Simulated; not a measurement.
Input (SVWN5/def2-TZVPD):

Input:
```yaml
crystal:
  periodic: [false, false, false]
  atoms:
    - {symbol: Zn, position_ang: [0.00000000, 0.00000000, 0.00000000]}
    - {symbol: I, position_ang: [-0.00000000, -0.00000000, -2.45913214]}
    - {symbol: I, position_ang: [0.00000000, 0.00000000, 2.45913214]}
basis:
  gaussian:
    orbitals: def2-TZVPD
hamiltonian:
  xc: {name: SVWN5}
total_charge: 1
magnetization: {spin_polarized: true, initial_magnetization: 1}
output: {forces: true}
```

Output:

```
Functional definition: SVWN5
integrals: 0.11 GiB planned
1292 factors; their error is unknown
mean field: 0.77 GiB planned
mean field evaluation 1: about -64510.8281 eV, gradient 4.4e1 eV
mean field evaluation 2: about -64492.1942 eV, gradient 1.1e2 eV
mean field evaluation 4: about -64515.0150 eV, gradient 7.8e0 eV
mean field evaluation 8: about -64515.2162 eV, gradient 2.6e0 eV
mean field evaluation 16: about -64515.2049 eV, gradient 2.3e-3 eV
mean field evaluation 32: about -64515.2049 eV, gradient 8.1e-5 eV
mean field evaluation 64: about -64515.1010 eV, gradient 4.6e0 eV
mean field evaluation 96: about -64515.1976 eV, gradient 1.1e0 eV
mean field -64515.20493910 eV, -2370.8900515352 hartree, gradient 1.3e-5 eV, S^2 0.751358; 7 other end points of the search recorded, 0 dependent functions left out
the calculation of the forces begins
reference -64515.20497147 eV, -2370.8900527248 hartree; 40, 39 occupied and 129, 130 virtual orbitals, 1292 factors
Total energy: -64515.20497147 eV, -2370.8900527248 hartree
Atom 0 at     0.000000     0.000000     0.000000 Å, force    -0.000000    -0.000000     0.000000 eV/Å
Atom 1 at    -0.000000    -0.000000    -2.459132 Å, force     0.000000     0.000000     0.576079 eV/Å
Atom 2 at     0.000000     0.000000     2.459132 Å, force     0.000000     0.000000    -0.576079 eV/Å
Dipole moment:    -0.000000    -0.000000     0.000000 e Å
```

The spin state was set by rule; other spins were not relaxed.
